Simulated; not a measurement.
The numbers below are computed, except where a source is named.
Question: The actinium ion Ac16+, configuration [Xe] 4f14 5d5. Level of theory: non-relativistic Kohn-Sham, LB94 model potential, spin-polarised, spherical densities, point nucleus; open shells are filled with parallel spins first (spin-orbit coupling, left out, can overturn this in heavy ions); relativity is left out, which matters for an element this heavy (a radial shooting solver on a logarithmic mesh with Libxc functionals). Some entries of the table are withheld. Estimate them.

| orbital | occ. | eigenvalue (hartree) | r(max) (bohr) |
|---|---|---|---|
| 1s down | 1 | -3464.951 | 0.01128 |
| 1s up | 1 | -3464.949 | 0.01128 |
| 2s up | 1 | -606.3543 | 0.06107 |
| 2s down | 1 | -606.3329 | 0.06107 |
| 2p up | 3 | -586.5836 | 0.04727 |
| 2p down | 3 | -586.5723 | 0.04727 |
| 3s up | 1 | -159.4420 | 0.1654 |
| 3s down | 1 | -159.4345 | 0.1654 |
| 3p up | 3 | -149.7758 | 0.1551 |
| 3p down | 3 | -149.7631 | 0.1551 |
| 3d up | 5 | -131.6691 | 0.1210 |
| 3d down | 5 | -131.6419 | 0.1210 |
| 4s up | 1 | -47.56289 | 0.3628 |
| 4s down | 1 | -47.54354 | 0.3630 |
| 4p up | 3 | -43.14669 | 0.3598 |
| 4p down | 3 | -43.12741 | 0.3600 |
| 4d up | 5 | -34.92470 | 0.3478 |
| 4d down | 5 | -34.90634 | 0.3480 |
| 4f up | 7 | -23.59704 | 0.2966 |
| 4f down | 7 | -23.58461 | 0.2966 |
| 5s up | 1 | -18.18652 | 0.7441 |
| 5s down | 1 | -18.13416 | 0.7413 |
| 5p up | 3 | -16.46289 | 0.7668 |
| 5p down | 3 | -16.40011 | 0.7635 |
| 5d up | 5 | -13.41987 | (1) |
| 5d down | 0 | -13.33944 | (2) |
| 6s up | 0 | -9.66718 | (3) |
| 6s down | 0 | -9.59793 | (4) |
| 6p up | 0 | -8.92370 | (5) |
| 6p down | 0 | -8.86154 | (6) |

Answer: 
(1) 5d up r(max) (bohr): 0.8203
(2) 5d down r(max) (bohr): 0.8159
(3) 6s up r(max) (bohr): 1.388
(4) 6s down r(max) (bohr): 1.389
(5) 6p up r(max) (bohr): 1.450
(6) 6p down r(max) (bohr): 1.452

Time and hardware: the calculation behind this took 0.24 s of wall time on one thread (processor not recorded).
